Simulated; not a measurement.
Values are calculated unless marked as measured or tabulated.
Species: the rhenium ion Re26+. Configuration: [Kr] 4d10 4f3. Code: a radial shooting solver on a logarithmic mesh with Libxc functionals. Model: scalar-relativistic Kohn-Sham, MS2 meta-GGA, spin-polarised, spherical densities, finite nucleus; open shells are filled with parallel spins first (spin-orbit coupling, left out, can overturn this in heavy ions); meta-GGA in the generalised Kohn-Sham scheme; Fermi nuclear charge, rms radius 5.3698 fm.

Local quantities along the radius. ELF = 1/(1 + alpha^2) is the electron localisation function; alpha = (tau - tau_W)/tau_unif compares the Pauli kinetic energy density with that of the uniform gas (summed over spins); s = |grad rho|/(2 (3 pi^2)^(1/3) rho^(4/3)) is the reduced gradient; r v_xc is r times the local exchange-correlation potential of spin up (hartree bohr, multiplicative part alone); -r V(r) is the screened charge that the Kohn-Sham potential of spin up presents (atomic units). tau is taken from the large components.

| r (bohr) | ELF | alpha | s | r v_xc | -r V(r) |
|---|---|---|---|---|---|
| 0.001463 | 0.999 | 0.02554 | 0.7428 | -0.1530 | 74.40 |
| 0.00189 | 0.999 | 0.02817 | 0.6765 | -0.1827 | 74.21 |
| 0.002461 | 0.999 | 0.03233 | 0.6285 | -0.2203 | 73.96 |
| 0.003179 | 0.999 | 0.03858 | 0.5995 | -0.2642 | 73.65 |
| 0.00414 | 0.998 | 0.04894 | 0.5862 | -0.3180 | 73.24 |
| 0.005348 | 0.996 | 0.06583 | 0.5890 | -0.3794 | 72.73 |
| 0.006963 | 0.991 | 0.09712 | 0.6085 | -0.4550 | 72.08 |
| 0.008995 | 0.976 | 0.1558 | 0.6433 | -0.5466 | 71.30 |
| 0.01171 | 0.926 | 0.2820 | 0.6910 | -0.6546 | 70.31 |
| 0.01513 | 0.772 | 0.5428 | 0.7268 | -0.4707 | 68.83 |
| 0.0197 | 0.485 | 1.030 | 0.6889 | -0.5358 | 67.29 |
| 0.02545 | 0.333 | 1.417 | 0.5138 | -0.5677 | 65.44 |
| 0.03314 | 0.427 | 1.158 | 0.3167 | -0.6325 | 63.18 |
| 0.0428 | 0.650 | 0.7331 | 0.2871 | -0.9063 | 60.79 |
| 0.05574 | 0.740 | 0.5928 | 0.3787 | -1.016 | 57.77 |
| 0.072 | 0.599 | 0.8182 | 0.4737 | -0.8192 | 54.20 |
| 0.09375 | 0.362 | 1.328 | 0.3939 | -0.9297 | 50.52 |
| 0.1211 | 0.470 | 1.061 | 0.2225 | -1.026 | 46.65 |
| 0.1577 | 0.716 | 0.6300 | 0.3059 | -1.426 | 42.84 |
| 0.2037 | 0.641 | 0.7481 | 0.5279 | -1.063 | 38.65 |
| 0.2652 | 0.245 | 1.757 | 0.4808 | -1.086 | 35.08 |
| 0.3426 | 0.485 | 1.030 | 0.1666 | -1.246 | 31.98 |
| 0.4461 | 0.774 | 0.5400 | 0.3822 | -1.689 | 29.70 |
| 0.5763 | 0.684 | 0.6804 | 0.8258 | -1.059 | 27.61 |
| 0.7504 | 0.262 | 1.677 | 1.886 | -0.7678 | 26.85 |
| 0.9694 | 0.018 | 7.434 | 5.123 | -0.5137 | 26.52 |
| 1.262 | 0.000 | 68.65 | 19.53 | -0.2291 | 26.23 |
| 1.63 | 0.000 | 1244 | 104.9 | -0.05950 | 26.06 |

On this mesh the ELF has minima near r = 0.025, 0.094, 0.27 bohr, which separate the shells, and maxima near 0.056 (0.74), 0.18 (0.73), 0.45 (0.77).

Time and hardware: the run behind this took 0.16 s of wall time on one thread (processor not recorded).
